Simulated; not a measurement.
Problem. The mean radii <r> (bohr) of the occupied orbitals of an atom or ion are listed with their occupations. Method: non-relativistic Kohn-Sham, PBE, spin-polarised, spherical densities, point nucleus; computed with a radial shooting solver on a logarithmic mesh with Libxc functionals.

| orbital | occ. | <r> |
|---|---|---|
| 1s up | 1 | 0.01302 |
| 1s down | 1 | 0.01302 |
| 2s up | 1 | 0.05403 |
| 2s down | 1 | 0.05403 |
| 2p up | 3 | 0.04544 |
| 2p down | 3 | 0.04544 |
| 3s up | 1 | 0.1322 |
| 3s down | 1 | 0.1322 |
| 3p up | 3 | 0.1247 |
| 3p down | 3 | 0.1247 |
| 3d up | 5 | 0.1071 |
| 3d down | 5 | 0.1071 |
| 4s up | 1 | 0.2713 |
| 4s down | 1 | 0.2713 |
| 4p up | 3 | 0.2679 |
| 4p down | 3 | 0.2679 |
| 4d up | 5 | 0.2585 |
| 4d down | 5 | 0.2584 |
| 4f up | 7 | 0.2366 |
| 4f down | 7 | 0.2366 |
| 5s up | 1 | 0.5238 |
| 5s down | 1 | 0.5238 |
| 5p up | 3 | 0.5341 |
| 5p down | 3 | 0.5340 |
| 5d up | 5 | 0.5575 |
| 5d down | 5 | 0.5570 |
| 5f up | 7 | 0.6120 |
| 5f down | 7 | 0.6099 |
| 6s up | 1 | 1.030 |
| 6s down | 1 | 1.026 |
| 6p up | 3 | 1.083 |
| 6p down | 2 | 1.081 |
| 6d up | 5 | 1.217 |
| 6d down | 1 | 1.221 |

Name the element and its charge. Open shells, if any, are filled with parallel spins first.

Solution. Z = 116, livermorium, charge +11: Lv11+ in [Hg] 5f14 6p5 6d6. The 1s radius gives Z: for a bare nucleus <r> = 1.5/Z, 0.01293 bohr for Z = 116, and screening makes it slightly larger (0.01302 here). The occupations add up to 105, and the charge is Z minus that.

The run behind this took 0.28 s (wall time) on one thread (processor not recorded).
